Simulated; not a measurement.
Isolated molecules relaxed with PBE0-D4/def2-TZVP; ΔE leaves out vibrations. CCSD(T)/CBS is the MP2 limit (def2-TZVPP, def2-QZVPP) plus CCSD(T) − MP2 in def2-TZVPP, frozen cores. DFT in def2-TZVPP. One conformer a species, not always the lowest.

`C[Si]([AlH2])([SiH3])Cl` + `[F][Al]([SH])[Cl]` → `C[S][Al]([F])[Cl]` + `[AlH2][SiH]([SiH3])Cl`  (substitution at a C–Si bond)

`C[Si]([AlH2])([SiH3])Cl`:

Cartesian coordinates in Å:
```
C -0.744 0.779 -1.581
Si 0.268 -0.086 -0.261
Al 1.950 1.243 0.930
Si -1.096 -1.458 1.058
Cl 1.604 -1.385 -1.250
H -1.471 1.450 -1.113
H -0.102 1.372 -2.236
H -1.287 0.053 -2.189
H 2.572 2.535 0.244
H 2.507 0.744 2.331
H -1.888 -2.396 0.216
H -2.043 -0.609 1.837
H -0.269 -2.240 2.014
```

`[F][Al]([SH])[Cl]`:

```xyz
5

F     2.149    0.121    0.346
Al    0.528   -0.090    0.255
S    -0.540    0.864   -1.356
Cl   -0.423   -1.257    1.685
H    -1.714    0.363   -0.930
```

`C[S][Al]([F])[Cl]`:

Z-matrix (Å, degrees):
```
C
S 1 1.828
H 1 1.089 2 108.2
H 1 1.088 2 112.0 3 120.7
H 1 1.089 2 108.2 3 -118.6
Al 2 2.145 1 101.2 3 -120.8
Cl 6 2.075 2 121.4 1 -180.0
F 6 1.644 2 119.5 1 -0.0
```

`[AlH2][SiH]([SiH3])Cl`:

Z-matrix (Å, degrees):
```
Si
Si 1 2.343
Cl 1 2.084 2 107.3
Al 1 2.456 2 113.4 3 122.4
H 1 1.493 2 107.3 3 -114.2
H 2 1.489 1 109.1 3 175.5
H 2 1.486 1 111.1 3 54.9
H 2 1.488 1 109.7 3 -65.7
H 4 1.585 1 120.7 2 -111.9
H 4 1.588 1 118.5 2 66.6
```

| level | ΔE (kJ/mol) |
| --- | --- |
| PBE | 58.1 |
| CCSD/def2-TZVPP | 63.4 |
| CCSD(T)/def2-TZVPP | 63.9 |
| CCSD/CBS(def2) | 61.8 |

**Question.** What does CCSD(T)/CBS give? (An estimate is asked.)

**Answer.** Computed: +62.3 kJ/mol. The listed levels differ from it by -4.2, 1.1, 1.6, -0.5 kJ/mol.

Largest T1 diagnostic among the species: 0.012.

In def2-TZVPP, CCSD(T) changes the Hartree–Fock value by +9.1 kJ/mol (the triples alone add +0.5 kJ/mol) and MP2 changes it by +12.1 kJ/mol. The D4 term adds +3.9 kJ/mol with B3LYP and +2.4 kJ/mol with PBE0; it sums over pairs of atoms, weighted by their polarisabilities, and B3LYP, whose exchange is more repulsive, gets the larger term.

B3LYP here is the variant with VWN-RPA as its local correlation; programs differ in this.

CCSD(T)/CBS has its own doubt, a few kJ/mol and more with outer-core shells, so smaller differences from it don't rank the levels.

Wall-clock times of runs on species here (5 to 13 atoms): PBE0-D4/def2-TZVPP single point (4 runs), 2.7 to 15 s each; MP2/def2-QZVPP single point (4 runs), 11 to 36 s each; PBE0-D4/def2-TZVP vibrational analysis (3 runs), 66 s to 4.3 min each; PBE0-D4/def2-TZVP relaxation (4 runs), 22 s to 5.1 min each; CCSD(T)/def2-TZVPP single point (4 runs), 32 s to 15 min each. They ran on 2 to 4 threads of Arm Neoverse V1 (where recorded). Some hosts were shared, and the program was a development build.
